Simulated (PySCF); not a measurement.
Atom-mapped SMILES (the numbers label the heavy atoms): `[CH2:1]=[CH:2]/[CH:3]=[N:4]/[SiH2:5][NH2:6]` (H(Xn): hydrogen on atom n). Ha(C1) is cis to C3; Hb(C1) is trans to C3.

Geometry: PBE0-D3(BJ)/def2-SVP; GIAO shifts from PySCF 2.14.0 with density-fitted response routines, gas phase, non-relativistic, averaged over equivalent atoms.

At PBE0/def2-SVP (128 basis functions, 12 s wall time on 1 thread of an Arm Neoverse V1, shared host):
| atoms | δ (ppm) |
| --- | --- |
| C3 | 161.9 |
| C2 | 133.1 |
| C1 | 125.2 |
| N4 | 361.8 |
| N6 | 11.7 |
| Si5 | -35.1 |
| H(C3) | 8.29 |
| Ha(C1) | 6.91 |
| H(C2) | 6.30 |
| Hb(C1) | 5.47 |
| H(Si5) | 5.13 |
| H(N6) | 0.34 |

δ = σ(ref) − σ, references computed at the same level: ¹³C (σref 193.72) and ²⁹Si (σref 407.17) and ¹H (σref 31.34) vs TMS; NH3 for ¹⁵N (σref 269.84).

Task: Estimate the result of repeating the calculation with KT3/pcSseg-1.

Result: 
```json
{"atoms": "C3", "δ at KT3/pcSseg-1": "155.7", "change": "-6.2"}
{"atoms": "C2", "δ at KT3/pcSseg-1": "130.5", "change": "-2.6"}
{"atoms": "C1", "δ at KT3/pcSseg-1": "119.0", "change": "-6.2"}
{"atoms": "N4", "δ at KT3/pcSseg-1": "347.8", "change": "-14.0"}
{"atoms": "N6", "δ at KT3/pcSseg-1": "15.0", "change": "+3.3"}
{"atoms": "Si5", "δ at KT3/pcSseg-1": "-32.1", "change": "+3.0"}
{"atoms": "H(C3)", "δ at KT3/pcSseg-1": "8.25", "change": "-0.04"}
{"atoms": "Ha(C1)", "δ at KT3/pcSseg-1": "6.79", "change": "-0.12"}
{"atoms": "H(C2)", "δ at KT3/pcSseg-1": "6.19", "change": "-0.11"}
{"atoms": "Hb(C1)", "δ at KT3/pcSseg-1": "5.34", "change": "-0.13"}
{"atoms": "H(Si5)", "δ at KT3/pcSseg-1": "5.04", "change": "-0.09"}
{"atoms": "H(N6)", "δ at KT3/pcSseg-1": "0.55", "change": "+0.21"}
```

Shifts are taken against calculated references (same method and geometry level): TMS for ¹³C (σ = 182.31 ppm) and ²⁹Si (σ = 365.51 ppm) and ¹H (σ = 31.32 ppm); ¹⁵N (σ = 262.01 ppm) against NH3.

The largest change is at N4 (imine nitrogen). Cost: 149 basis functions, 20 s wall time on 1 thread of an Arm Neoverse V1, shared host. The order of the carbon signals is the same at both levels.

Experimental scales use liquid or dissolved standards, which lie at an offset from isolated NH3 (liquid NH3: subtract about 20 ppm). Unscaled 15N shifts of sp2 nitrogen often come out too high even then, by a few to some tens of ppm.
